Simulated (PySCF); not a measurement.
**Distorted geometries of Eu(CN)3**

Eu(CN)3 (singlet in the valence; each metal's 4f electrons, 6 of them, lie in its core potential, out of spins and levels). PySCF 2.14.0, RKS BP86, Eu lcecp-1-SVP with ECP52, C def2-SVP, N def2-SVP; non-relativistic Hamiltonian with scalar-relativistic core potentials where named; density fitting; no spin-orbit coupling. Relaxed geometry:

```xyz
7

Eu    0.0000    0.0000    0.0000
C     2.3861    0.0000    0.0000
N     3.5677    0.0000    0.0000
C    -1.1930    2.0664    0.0000
N    -1.7839    3.0898    0.0000
C    -1.1931   -2.0664    0.0000
N    -1.7839   -3.0897    0.0000
```

Q: Order these distorted geometries by energy above the relaxed one, lowest first.
A.
```xyz
7

Eu   -0.0786    0.0346   -0.0016
C     2.3802   -0.0115   -0.0004
N     3.6216    0.0094    0.0158
C    -1.1598    2.0380   -0.0197
N    -1.8170    3.0712    0.0546
C    -1.1395   -2.0806   -0.0490
N    -1.8070   -3.0611    0.0002
```
B.
```xyz
7

Eu   -0.0729    0.0130   -0.0186
C     2.4446    0.2493    0.0746
N     3.7964   -0.1114   -0.0912
C    -1.0297    1.9662   -0.0720
N    -1.7674    3.1388    0.3019
C    -1.2552   -2.0859    0.0981
N    -2.1159   -3.1701   -0.2928
```
C.
```xyz
7

Eu   -0.0024    0.0062    0.0066
C     2.3541   -0.0223    0.0002
N     3.5874    0.0394   -0.0290
C    -1.1795    2.0907    0.0420
N    -1.8160    3.0907   -0.0239
C    -1.1580   -2.1224    0.0051
N    -1.7855   -3.0824   -0.0010
```

A: C (0.23 eV), A (0.40 eV), B (6.31 eV).

Q: Which forces (eV/Å) act in the one that lies 6.31 eV up?

A: 
```
Eu    2.53  -2.41   0.12
C    10.33  -3.33  -1.45
N   -11.44   3.12   1.41
C    -7.70  12.33   3.09
N     6.29  -9.95  -3.16
C    -7.41  -9.05  -3.37
N     7.40   9.29   3.36
```
Forces carry noise of the integration grid, about 0.01 to 0.03 eV/Å.

A frequency check found unstable modes (1, the lowest at -34 cm⁻¹), so the relaxed geometry is a saddle point, or these are noise. An lcecp potential fixes the number of 4f electrons, so in runs with it no electron can move into or out of that shell.

Timing: 4 timed runs behind this (inputs of 7 atoms) took 6.2 to 25 s of wall time each, on 2 threads of Arm Neoverse V1. The hosts were shared, so the times are rough.
